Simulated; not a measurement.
Reaction (germylene formation by 1,1-elimination): `[BH2][GeH2][CH]=O` → `BC=O` + `[GeH2]`

Isolated molecules relaxed with PBE0-D4/def2-TZVP; ΔE leaves out vibrations. CCSD(T)/CBS adds triple-zeta CCSD(T) − MP2 to the extrapolated MP2 energy (def2 sets, frozen cores). DFT in def2-TZVPP. For Ge outer-core shells are correlated without core-valence functions, which leaves a few kJ/mol of doubt a bond. Scalar relativity is left out up to krypton. Each species was taken in one conformer, which may not be the lowest.

```json
{"level": "BLYP", "ΔE (kJ/mol)": "104.6"}
{"level": "r2SCAN0", "ΔE (kJ/mol)": "154.1"}
{"level": "RPA@PBE/def2-TZVPP", "ΔE (kJ/mol)": "131.2"}
{"level": "MP2/def2-TZVPP", "ΔE (kJ/mol)": "157.7"}
```

Question: What does CCSD(T)/CBS give? (An estimate is asked.)

Answer: The calculation gave: +144.3 kJ/mol. The listed levels differ from it by -39.7, 9.8, -13.1, 13.4 kJ/mol.

Question: What do rigid-rotor, harmonic-oscillator terms from PBE0-D4/def2-TZVP frequencies (298.15 K, 1 bar) make of the CCSD(T)/CBS value? (An estimate is asked.)

Answer: Computed: ΔZPE = -11.1 kJ/mol, ΔH = +136.2 kJ/mol, ΔS = 141 J/(mol·K), ΔG = +94.2 kJ/mol. Modes under 50 cm⁻¹ make the entropy rough.

Largest T1 diagnostic among the species: 0.021, so the coupled-cluster value is less sure than usual.

In def2-TZVPP, CCSD(T) changes the Hartree–Fock value by +26.4 kJ/mol (the triples alone add +2.6 kJ/mol) and MP2 changes it by +36.6 kJ/mol. Leaving LDA and LC-ωPBE aside and taking each functional with its dispersion term where it has one, the values, not all of them listed here, spread over 40.4 kJ/mol, from BLYP-D4 to PBE-QIDH. LDA lies +32.8 kJ/mol from PBE without D4. From PBE to PBE0 (25 % exact exchange), in def2-TZVPP and without D4, ΔE moves by +9.2 kJ/mol.

CCSD(T)/CBS has its own doubt, a few kJ/mol and more with outer-core shells, so smaller differences from it don't rank the levels.

Wall times of runs on species here (3 to 9 atoms): BLYP-D4/def2-TZVPP single point (3 runs), 0.45 to 2.8 s each; PBE0-D4/def2-TZVPP single point (3 runs), 0.55 to 3.6 s each; LC-wPBE/def2-TZVPP single point (2 runs), 1.2 to 3.4 s each; CCSD(T)/def2-TZVPP single point (3 runs), 1.2 s to 2.4 min each; PBE0-D4/def2-TZVP relaxation (3 runs), 2.7 to 97 s each; PBE0-D4/def2-TZVP vibrational analysis (3 runs), 3 s to 2.4 min each. They ran on 2 to 4 threads of Arm Neoverse V1 (where recorded). Some hosts were shared with other jobs. The program was a development build.
